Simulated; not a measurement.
System: YF₂, charge 0, doublet. YF2 (parent SMILES [F][Y][F], doublet).
B3LYP-D3(BJ)/def2-TZVP minimum from the program:
```
Y
F 1 1.9800
F 1 1.9800 2 116.49
```
Charge 0, spin multiplicity 2.

Wanted: atomisation energy (electronic, to ground-state atoms), in kcal/mol. Open shells are spin-unrestricted; no spin-orbit coupling. Correlated methods leave the cores frozen (noble-gas shells, and filled d and f shells in the p block). Past Kr the def2 sets carry scalar-relativistic core potentials. CBS(X,Y): correlation extrapolated as X^-3, Hartree-Fock from the larger set. A bracket is a step between two methods taken in the basis named. For partners of very few electrons the exact lower level stands in for a higher one. The determinant of Y ([Y], doublet) is a saddle point of the SCF energy; a lower one exists, which strains HF and MP2. The spin of F2Y (parent SMILES [F][Y][F], doublet) was assumed, and the state is the lowest solution found for it.

CCSD(T)/CBS(def2-TZVPP,def2-QZVPP) + [CCSDT(Q) - CCSD(T)]/def2-SVP gives 311.3 kcal/mol.

What does PBE/def2-TZVPD give here, and how do the other levels compare?

PBE gives 315.7 kcal/mol, 4.4 kcal/mol above it. Differences of the others: r2SCAN/def2-TZVPD -1.3; B3LYP/def2-TZVPD -9.1; PBE0/def2-TZVPD -10.0; wB97M-V/def2-TZVPD -9.3; B2PLYP/def2-TZVPD -5.6; CCSD(T)/CBS(def2-TZVPP,def2-QZVPP) -0.3 kcal/mol.
